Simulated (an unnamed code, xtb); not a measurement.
Ranking isomers of C5H9BO

10 gas-phase structures of C5H9BO, from a drawn sample of its isomers (lower ones may exist). Each was relaxed with GFN2-xTB; where two conformers were screened, the lower at r2SCAN-D4/def2-SVP is listed:

A. `CC1=CBCCO1`, a singlet
B. `C#CCBOCC`, a singlet
C. `C#CB(CC)OC`, a singlet
D. `C=C1CBCOC1`, a singlet
E. `C=C[C@@H]1BCCO1`, a singlet
F. `B1C=COCCC1`, a singlet
G. `CC#CB(O)CC`, a singlet
H. `C=COBC1CC1`, a singlet
I. `CCOBC1=CC1`, a singlet
J. `BOCCCC#C`, a singlet

Problem. Make a reasoned guess at their ranking by r2SCAN-D4/def2-SVP single-point energy.

Solution. Calculated order at r2SCAN-D4/def2-SVP: G (0.000), A (0.679), C (0.822), H (0.850), F (1.028), B (1.360), I (1.748), D (1.752), E (1.896), J (1.910) eV. Less than 1 kcal/mol parts C and H; I and D; E and J, so the order within those pairs means little.

Energies above the lowest of each column, in eV; the last columns are at PBE0-D3(BJ)/def2-SVP geometries and were run for some of them only (a dash: not run or not comparable):

| structure | GFN2-xTB | HF/STO-3G | r2SCAN-D4/def2-SVP | PBE0-D3(BJ)/def2-SVP | CCSD(T)/def2-SVP + ΔMP2/def2-TZVPP |
| --- | --- | --- | --- | --- | --- |
| G | 0.148 | 0.000 | 0.000 | 0.000 | 0.000 |
| A | 0.000 | 0.037 | 0.679 | 0.581 | 0.997 |
| C | 0.667 | 0.313 | 0.822 | 0.840 | – |
| H | 0.005 | 0.783 | 0.850 | 0.774 | 1.033 |
| F | 0.290 | 0.461 | 1.028 | – | – |
| B | 0.468 | 0.838 | 1.360 | – | – |
| I | 1.043 | 1.636 | 1.748 | – | – |
| D | 0.773 | 0.938 | 1.752 | – | – |
| E | 1.024 | 1.125 | 1.896 | – | – |
| J | 0.285 | 1.329 | 1.910 | – | – |

CCSD(T)/def2-SVP + ΔMP2/def2-TZVPP puts G lowest of those it was run on; GFN2-xTB picks A. Flexible structures stand in one conformer each, not always the lowest. G keeps a small imaginary mode. Frequencies (GFN2-xTB) were run for A, G, H alone. ΔMP2 is the change of the MP2 energy from the smaller to the larger basis.

Over these structures GFN2-xTB departs from r2SCAN-D4/def2-SVP by 0.309 eV on average once a common shift is removed. The r2SCAN-D4/def2-SVP energy: about 1.5 s on a shared host (unnamed code, xtb 6.7.1).

Hardware used for the timed runs behind this: 4 threads of Arm Neoverse V2. The machines were shared, and the unnamed code was a development build.
